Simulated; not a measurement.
`CB(Cl)Cl` + pyridine → `C[B-](Cl)(Cl)[n+]1ccccc1`  (adduct formation)

Calculated with an electronic-structure code (gas phase, PBE0-D4/def2-TZVP geometries, no zero-point term in ΔE). CBS: MP2 limit from def2 TZ/QZ plus the TZ coupled-cluster correction, frozen cores. DFT in def2-TZVPP. HSE06 is defined as in plane-wave codes. Each species was taken in one conformer, which may not be the lowest.

| level | ΔE (kJ/mol) |
| --- | --- |
| PBE-D4 | -107.6 |
| r2SCAN0-D4 | -111.0 |
| PBE-QIDH | -112.5 |
| PBE0 | -94.1 |
| r2SCANh | -100.7 |
| r2SCAN0 | -102.9 |
| HSE06 | -94.1 |
| CCSD/CBS(def2) | -105.0 |

Task: What does CCSD(T)/CBS give? (An estimate is asked.)

Result: the program gave: -112.8 kJ/mol. The listed levels differ from it by 5.2, 1.8, 0.3, 18.7, 12.1, 9.9, 18.7, 7.8 kJ/mol.

Largest T1 diagnostic among the species: 0.012.

Leaving LDA and LC-ωPBE aside and taking each functional with its dispersion term where it has one, the values, not all of them listed here, spread over 24.4 kJ/mol, from PBE0-D4 to B2PLYP. LDA lies −60.7 kJ/mol from PBE without D4. The D4 term adds −32.9 kJ/mol with B3LYP and −19.0 kJ/mol with PBE0; it sums over pairs of atoms, weighted by their polarisabilities, and B3LYP, whose exchange is more repulsive, gets the larger term.

B3LYP here is the variant with VWN-RPA as its local correlation; programs differ in this.

CCSD(T)/CBS has its own doubt, a few kJ/mol and more with outer-core shells, so smaller differences from it don't rank the levels.

Wall-clock times of runs on species here (7 to 18 atoms): LC-wPBE/def2-TZVPP single point (3 runs), 1.5 to 4 s each on 4 to 6 threads, plus one NVIDIA H100 GPU for one of the runs; PBE0-D4/def2-TZVP vibrational analysis (2 runs), 52 s to 4.3 min each on 4 threads. They ran on Arm Neoverse N1 or Arm Neoverse V1 (where recorded). Some hosts and some GPUs were shared with other jobs. The program was a development build.
